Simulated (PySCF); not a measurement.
# [C7H10N]+: core ionisation energies

2,6-dimethylpyridinium, C7H10N (charge +1).
Z-matrix (Å and degrees, PBE0-D3(BJ)/def2-SVP geometry), rows numbered from 1:
```
C 
C   1  1.4882
C   2  1.3889  1  124.13
C   3  1.3930  2  119.54  1   179.96
C   4  1.3932  3  120.52  2    -0.05
C   5  1.3886  4  119.54  3     0.02
C   6  1.4880  5  124.14  4  -179.84
N   2  1.3530  1  118.59  3   179.91
H   1  1.1004  2  110.24  3    57.50
H   1  1.1007  2  110.21  3   -60.74
H   1  1.0986  2  112.38  3   178.41
H   3  1.0911  2  119.28  1    -0.09
H   4  1.0927  3  119.76  2   179.98
H   5  1.0910  4  121.18  3  -179.99
H   7  1.0985  6  112.37  5  -178.27
H   7  1.1004  6  110.23  5   -57.33
H   7  1.1008  6  110.19  5    60.89
H   8  1.0193  2  117.11  1     0.10
```

Computed, not measured: PySCF 2.14.0, delta-SCF UKS SCAN, pcX-2 on the ionised atom, pcseg-1 elsewhere, spin-free X2C. Each binding energy is the total energy of the core-ionised species, with the hole localised on one atom, minus that of the ground state; both are solved self-consistently, so orbital relaxation is included.

Task: List the computed XPS lines with their assignment.

Result: 
| atom(s) | bonded to | level | binding energy (eV) | above the level's lowest (eV) | count |
| --- | --- | --- | --- | --- | --- |
| C3/C5 | 2 C (aromatic in the SMILES) and H | C 1s | 295.35 | 0.00 | 2 |
| C1/C7 | C and 3 H | C 1s | 295.55 | +0.20 | 2 |
| C4 | 2 C (aromatic in the SMILES) and H | C 1s | 295.76 | +0.41 | 1 |
| C2/C6 | N (aromatic in the SMILES), C (aromatic in the SMILES) and C | C 1s | 296.93 | +1.58 | 2 |
| N8 | 2 C (aromatic in the SMILES) and H | N 1s | 412.10 | 0.00 | 1 |

The listed C 1s values span 1.58 eV, from C3/C5 (bonded to 2 C (aromatic in the SMILES) and H) to C2/C6 (bonded to N (aromatic in the SMILES), C (aromatic in the SMILES) and C). The widest gap between neighbouring values is 1.17 eV, between 295.76 and 296.93 eV. Summing the Pauling electronegativity differences to the bonded atoms, each weighted by its formal bond order, gives -0.35 for the lowest site and +0.74 for the highest; no listed site has a larger sum than the highest. The smallest sum, -1.05, belongs to C1/C7, 0.20 eV above the lowest.

Task: Which effective nuclear charge Zeff reproduces each element's mean 1s value in the hydrogen-like formula E = 13.606 eV × Zeff²?

Result: C (Z = 6): mean 295.9 eV, Zeff = 4.66, Z − Zeff = 1.34; N (Z = 7): mean 412.1 eV, Zeff = 5.50, Z − Zeff = 1.50. Means run over the listed sites, weighted by atom count.

Task: What is the C 1s shift of C1/C7 against C2/C6?

Result: 295.55 − 296.93 = -1.38 eV, or -133 kJ/mol.

Atoms equivalent by their bonding share one computed value, that of the first of them. The species carries charge +1, so core ionisation leaves charge +2. Geometry: PBE0-D3(BJ)/def2-SVP; no solvent, vibrations or thermal averaging.

On one thread, Arm Neoverse V1 (aarch64), no GPU, shared host with 32 logical CPUs at a one-minute load of 19, this took 64 s of wall time and 0.80 GiB of memory at its peak.
